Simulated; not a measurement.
Basis-set extrapolation for CH$_{6}$BNSi, SMILES `N=CB[SiH3]` (PBE0-D4/def2-TZVP geometry, frozen core, the Gaussian-basis code of the program). Multiplicity 1, RHF reference.

```json
{"": "HF", "def2-TZVPP": "-409.424207", "def2-QZVPP": "-409.438643"}
{"": "MP2 correlation", "def2-TZVPP": "-0.582495", "def2-QZVPP": "-0.621988"}
{"": "CCSD(T) correlation", "def2-TZVPP": "-0.658096", "def2-QZVPP": "not run"}
```

Energies in hartree. Use E(X) = E(∞) + A·exp(−7.88·√X) for Hartree–Fock and E(X) = E(∞) + B·X^(−2.97) for correlation, with X = 3 and 4, and add CCSD(T) minus MP2 of the smaller set to the MP2 limit.

Problem. What is the CCSD(T) energy at the basis-set limit?

Solution. HF limit: -409.438643 + (-0.014436) × 0.13774 = -409.44063. MP2 limit: -0.621988 + (-0.039493) × 0.74074 = -0.65124. Higher-order term: -0.658096 − (-0.582495) = -0.07560. Total: -410.16747 hartree, 2.32 eV below CCSD(T)/def2-TZVPP.

Wall times of runs on this molecule (10 atoms): PBE0-D4/def2-TZVPP single point, 5.5 s; PBE0-D4/def2-TZVP vibrational analysis, 4 min. They ran on 2 threads of Arm Neoverse N1. The hosts were shared, and the program was a development build.
